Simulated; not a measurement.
Geometry optimisation, DFT r2SCAN, scalar-relativistic, plane waves, PAW.

input.yaml

```yaml
crystal:
  lattice:
    - [10.04, 0.0, 0.0]
    - [-5.02, 8.694895, 0.0]
    - [0.0, 0.0, 12.0]
  atoms:
    - { symbol: B, position: [0.0, 0.0, 0.0833333] }
    - { symbol: "N", position: [0.1666667, 0.0833333, 0.0833333] }
    - { symbol: B, position: [0.0, 0.25, 0.0833333] }
    - { symbol: "N", position: [0.1666667, 0.3333333, 0.0833333] }
    - { symbol: B, position: [0.0, 0.5, 0.0833333] }
    - { symbol: "N", position: [0.1666667, 0.5833333, 0.0833333] }
    - { symbol: B, position: [0.0, 0.75, 0.0833333] }
    - { symbol: "N", position: [0.1666667, 0.8333333, 0.0833333] }
    - { symbol: B, position: [0.25, 0.0, 0.0833333] }
    - { symbol: "N", position: [0.4166667, 0.0833333, 0.0833333] }
    - { symbol: B, position: [0.25, 0.25, 0.0833333] }
    - { symbol: "N", position: [0.4166667, 0.3333333, 0.0833333] }
    - { symbol: B, position: [0.25, 0.5, 0.0833333] }
    - { symbol: "N", position: [0.4166667, 0.5833333, 0.0833333] }
    - { symbol: B, position: [0.25, 0.75, 0.0833333] }
    - { symbol: "N", position: [0.4166667, 0.8333333, 0.0833333] }
    - { symbol: B, position: [0.5, 0.0, 0.0833333] }
    - { symbol: "N", position: [0.6666667, 0.0833333, 0.0833333] }
    - { symbol: B, position: [0.5, 0.25, 0.0833333] }
    - { symbol: "N", position: [0.6666667, 0.3333333, 0.0833333] }
    - { symbol: B, position: [0.5, 0.5, 0.0833333] }
    - { symbol: "N", position: [0.6666667, 0.5833333, 0.0833333] }
    - { symbol: B, position: [0.5, 0.75, 0.0833333] }
    - { symbol: "N", position: [0.6666667, 0.8333333, 0.0833333] }
    - { symbol: B, position: [0.75, 0.0, 0.0833333] }
    - { symbol: "N", position: [0.9166667, 0.0833333, 0.0833333] }
    - { symbol: B, position: [0.75, 0.25, 0.0833333] }
    - { symbol: "N", position: [0.9166667, 0.3333333, 0.0833333] }
    - { symbol: B, position: [0.75, 0.5, 0.0833333] }
    - { symbol: "N", position: [0.9166667, 0.5833333, 0.0833333] }
    - { symbol: B, position: [0.75, 0.75, 0.0833333] }
    - { symbol: "N", position: [0.9166667, 0.8333333, 0.0833333] }
    - { symbol: H, position: [0.8480375, 0.2895474, 0.1525], spin: 1.0 }
magnetization:
  spin_polarized: true
basis:
  ecutwfc: 500.0
kpoints:
  mp_grid: { grid: [1, 1, 1] }
hamiltonian:
  xc: r2scan
scf:
  occupations: { method: gaussian, width: 0.05 }
  lower_state_search: "off"
relax:
  f_tol: 0.03
  max_steps: 60
  adjacent_minimum: "off"
```

Command:

```bash
$ dft run input.yaml --threads 4 --pin off --max-ram 10240MiB --backend cpu --events-out ev --progress --plain --runs-dir out
```

Where does it end, and by what steps?

It converged. Limits of this set-up: coarse k mesh, slab without dipole correction. After 8 steps the energy has fallen by 2.598 eV; H33 moved furthest, 1.15 Å. Parted: N28–H33 (1.03 → 2.18 Å).

| step | energy less start (eV) | largest force component (eV/Å) | accepted |
| --- | --- | --- | --- |
| 0 | 0.0000 | 7.008 | yes |
| 1 | -1.0124 | 4.139 | yes |
| 2 | -1.5514 | 1.896 | yes |
| 3 | -2.0163 | 1.226 | yes |
| 4 | -2.3439 | 1.054 | yes |
| 5 | -2.4896 | 0.589 | yes |
| 6 | -2.5659 | 0.186 | yes |
| 7 | -2.5956 | 0.069 | yes |
| 8 | -2.5977 | 0.014 | yes |

```xyz
33
Lattice="10.0400 0.0000 0.0000 -5.0200 8.6949 0.0000 0.0000 0.0000 12.0000" Properties=species:S:1:pos:R:3
B 0.023 0.010 0.974
N 1.279 0.735 0.967
B -1.227 2.187 0.979
N 0.027 2.909 0.945
B -2.482 4.361 0.979
N -1.229 5.085 0.945
B -3.741 6.531 0.974
N -2.486 7.256 0.967
B 2.534 0.010 0.975
N 3.789 0.735 0.992
B 1.279 2.185 0.951
N 2.531 2.909 0.947
B 0.024 4.358 0.941
N 1.279 5.082 0.937
B -1.231 6.531 0.951
N 0.023 7.253 0.947
B 5.044 0.005 0.983
N 6.299 0.718 1.009
B 3.784 2.187 0.983
N 5.029 2.917 1.009
B 2.533 4.358 0.942
N 3.786 5.085 0.947
B 1.279 6.530 0.942
N 2.534 7.253 0.947
B 7.554 0.005 0.982
N 8.808 0.735 0.989
B 6.299 2.184 1.204
N 7.569 2.917 1.005
B 5.039 4.360 0.982
N 6.299 5.081 0.989
B 3.788 6.531 0.952
N 5.043 7.256 0.968
H 6.305 2.188 2.626
```

Whether the end is a true minimum wasn't checked by a vibrational analysis.

The run took 5.1 min on 4 threads of Intel(R) Xeon(R) Platinum 8488C (Sapphire Rapids) (shared host), peak memory 3 GiB.
